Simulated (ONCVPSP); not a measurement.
## Plane-wave convergence, ONCV potential for Er

```json
{
  "Element": "erbium",
  "Generator": "ONCVPSP 4.0.1",
  "Type": "optimised norm-conserving Vanderbilt (ONCV)",
  "Functional": "PBEsol",
  "Relativity": "scalar-relativistic",
  "Frozen core": "[Kr] 4d10",
  "Valence charge": "22",
  "Reference configuration": "4f12 5s2 5p6 6s1.75 (charge +0.25)",
  "Partial waves": "5s+6s: rc 2.20 bohr, ncon 4, nbas 8, qcut 5.7 1/bohr, 2 projectors; 5p: rc 2.35 bohr, ncon 4, nbas 8, qcut 5.6 1/bohr, 2 projectors, debl 3.8 Ha; d scattering state at 0.13 Ha: rc 2.40 bohr, ncon 3, nbas 7, qcut 3.8 1/bohr, 3 projectors, debl 3.3 Ha; 4f: rc 0.65 bohr, ncon 4, nbas 7, qcut 16.5 1/bohr, local",
  "Local potential": "the f channel",
  "Core correction": "none"
}
```

In the d channel the program set the typed energies aside and used 0.050, 3.350, 6.650 Ha.

Question: For each optimised wave give the share of its norm inside rc, the residual kinetic energy above qcut (Ha) and the cutoffs (Ha) for errors of 10, 1, 0.1 and 0.01 mHa per electron.

Answer:

| wave | norm inside rc | residual KE | 10 mHa | 1 mHa | 0.1 mHa | 0.01 mHa |
| --- | --- | --- | --- | --- | --- | --- |
| 5s | 0.972 | 1.2e-06 | 6.0 | 10.3 | 12.7 | 14.5 |
| 6s | 0.075 | 2.4e-06 | 2.9 | 9.4 | 12.6 | 14.8 |
| 5p | 0.928 | 3.9e-08 | 6.4 | 8.5 | 10.3 | 11.8 |
| p projector 2 | 0.156 | 3.6e-05 | 6.6 | 7.9 | 10.2 | 32.7 |
| d projector 1 | 0.096 | 3.2e-04 | 4.2 | 6.3 | 12.2 | 34.3 |
| d projector 2 | 0.170 | 4.7e-02 | 8.9 | 27.6 | 44.8 | 77.5 |
| d projector 3 | 0.130 | 1.3e+00 | 11.9 | 17.8 | 54.7 | 92.6 |
| 4f | 0.450 | 1.8e-01 | 429.3 | 502.0 | 782.7 | not reached |

The occupied waves need 502 Ha and 783 Ha for 1 and 0.1 mHa. Note: ghosts flagged at negative energy: s at -1854.4 eV, s at -193.9 eV, p at -663.4 eV, d at -765.2 eV; GHOST(+) flagged for p at 125.1 eV. A true bound ghost makes a file unfit for plane-wave use. Tests left out (the all-electron energies of this program are off by 10 to 40 meV for near-neutral 4f atoms).

The ONCVPSP run behind this took 7 s of wall time on one thread (processor not recorded).
